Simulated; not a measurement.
All-electron atom: neutral roentgenium in [Rn] 5f14 6d10 7p1 (a chosen configuration; the ground configuration is not known). Calculated with a radial shooting solver on a logarithmic mesh with Libxc functionals: Dirac Kohn-Sham, SOGGA, spin-unpolarised, spherical densities, finite nucleus; open shells fill j = l - 1/2 first; Fermi nuclear charge, rms radius 6.05 fm (estimated from 0.836 A^(1/3) + 0.57 fm).

Unscreened Slater integrals over Kohn-Sham orbitals (hartree). Large and small components are both included. Empty in this configuration: 7p3/2.

integral,value
"F0(7p1/2,7p1/2)",0.26658
"F0(7p1/2,6d5/2)",0.32303
"G3(7p1/2,6d5/2)",0.072950
"F0(7p1/2,6d3/2)",0.32854
"G1(7p1/2,6d3/2)",0.089348
"F0(7p1/2,6p3/2)",0.34160
"G2(7p1/2,6p3/2)",0.022402
"F0(7p1/2,7p3/2)",0.20513
"G2(7p1/2,7p3/2)",0.084505
"F0(6d5/2,6d5/2)",0.47579
"F2(6d5/2,6d5/2)",0.24654
"F4(6d5/2,6d5/2)",0.16279
"F0(6d5/2,6d3/2)",0.49663
"F2(6d5/2,6d3/2)",0.25736
"G2(6d5/2,6d3/2)",0.25578
"G4(6d5/2,6d3/2)",0.16952
"F0(6d5/2,6p3/2)",0.55789
"F2(6d5/2,6p3/2)",0.26782
"G1(6d5/2,6p3/2)",0.30327
"G3(6d5/2,6p3/2)",0.18945
"F0(6d5/2,7p3/2)",0.22553
"F2(6d5/2,7p3/2)",0.061120
"G1(6d5/2,7p3/2)",0.031214
"G3(6d5/2,7p3/2)",0.022500
"F0(6d3/2,6d3/2)",0.52053
"F2(6d3/2,6d3/2)",0.27239
"F0(6d3/2,6p3/2)",0.59300
"F2(6d3/2,6p3/2)",0.29788
"G1(6d3/2,6p3/2)",0.35631
"G3(6d3/2,6p3/2)",0.22240
"F0(6d3/2,7p3/2)",0.22728
"F2(6d3/2,7p3/2)",0.055193
"G1(6d3/2,7p3/2)",0.021920
"G3(6d3/2,7p3/2)",0.016948
"F0(6p3/2,6p3/2)",0.71082
"F2(6p3/2,6p3/2)",0.38874
"F0(6p3/2,7p3/2)",0.23143
"F2(6p3/2,7p3/2)",0.036541
"G0(6p3/2,7p3/2)",0.0047850
"G2(6p3/2,7p3/2)",0.0065113
"F0(7p3/2,7p3/2)",0.17344
"F2(7p3/2,7p3/2)",0.087272

Cost: the run behind this took 0.2 s of wall time on one thread of AMD EPYC 7R43. The host was shared with other jobs.
